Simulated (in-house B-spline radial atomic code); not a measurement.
## The francium ion Fr⁺: [Kr] 4d10 4f14 5s2 5p5 5d10 6s2 6p6 7g1 (an excited or competing configuration)

Method: Dirac-Hartree-Fock, average of configuration, Fermi nucleus of rms radius 5.6951 fm. Calculated with a radial B-spline atomic code at the basis-set limit.

Screening seen three ways: the hydrogenic charge with the same mean radius, Z_r = [3n² - l(l+1)]/(2<r>), the one with the same energy, Z_e = n√(-2ε), and Slater's rules. Values are occupation-weighted means over j. An effective charge above Z reflects the relativistic contraction of the inner shells.

| shell | electrons | ε (eV) | <r> (bohr) | Z_r | Z_e | Slater |
| --- | --- | --- | --- | --- | --- | --- |
| 1s | 2 | -101860 | 0.0148 | 101.34 | 86.53 | 86.70 |
| 2s | 2 | -18815 | 0.06146 | 97.63 | 74.37 | 82.85 |
| 2p | 6 | -16138 | 0.05652 | 88.46 | 68.88 | 82.85 |
| 3s | 2 | -4738.4 | 0.1596 | 84.57 | 55.99 | 75.75 |
| 3p | 6 | -3960.9 | 0.1621 | 77.13 | 51.19 | 75.75 |
| 3d | 10 | -3124.2 | 0.1485 | 70.70 | 45.46 | 65.85 |
| 4s | 2 | -1208.3 | 0.3497 | 68.63 | 37.70 | 59.25 |
| 4p | 6 | -946.26 | 0.3725 | 61.75 | 33.36 | 59.25 |
| 4d | 10 | -631.21 | 0.39 | 53.84 | 27.24 | 47.85 |
| 4f | 14 | -300.25 | 0.396 | 45.46 | 18.79 | 36.45 |
| 5s | 2 | -271.51 | 0.7518 | 49.88 | 22.34 | 29.70 |
| 5p | 5 | -191.76 | 0.8463 | 43.13 | 18.77 | 29.70 |
| 5d | 10 | -89.42 | 1.017 | 33.92 | 12.82 | 16.85 |
| 6s | 2 | -53.773 | 1.732 | 31.17 | 11.93 | 10.10 |
| 6p | 6 | -32.42 | 2.077 | 25.52 | 9.26 | 10.10 |
| 7g | 1 | -1.1112 | 31.72 | 2.00 | 2.00 | - |

The least bound orbital is 7g7/2 at -1.111 eV, and it is also the most diffuse (<r> = 31.73 bohr). The part-filled 5p shell lies below the filled 6p shell in orbital energy.

Spin-orbit splittings of the orbital energies (j = l + 1/2 above j = l - 1/2 when positive): 2p 2913 eV, 3p 668.6 eV, 3d 138.2 eV, 4p 171.4 eV, 4d 32.17 eV, 4f 7.805 eV, 5p 37.09 eV, 5d 5.492 eV, 6p 6.135 eV, 7g -4.195e-05 eV.

For the 1s electron the small component carries 11.2 % of the norm, the zero-frequency Breit interaction raises the level by 420.5 eV, self-energy by 280.1 eV, and vacuum polarisation lowers it by 64.53 eV.

The density falls to 0.001 bohr⁻³ at 3.967 bohr; Σ<r²> = 1196.8 bohr² gives, by the non-relativistic formula and without the paramagnetism of open shells, a Langevin diamagnetic susceptibility of -947.8×10⁻⁶ cm³/mol.

Timing: the run behind this needed 6.2 s on one thread (processor not recorded).
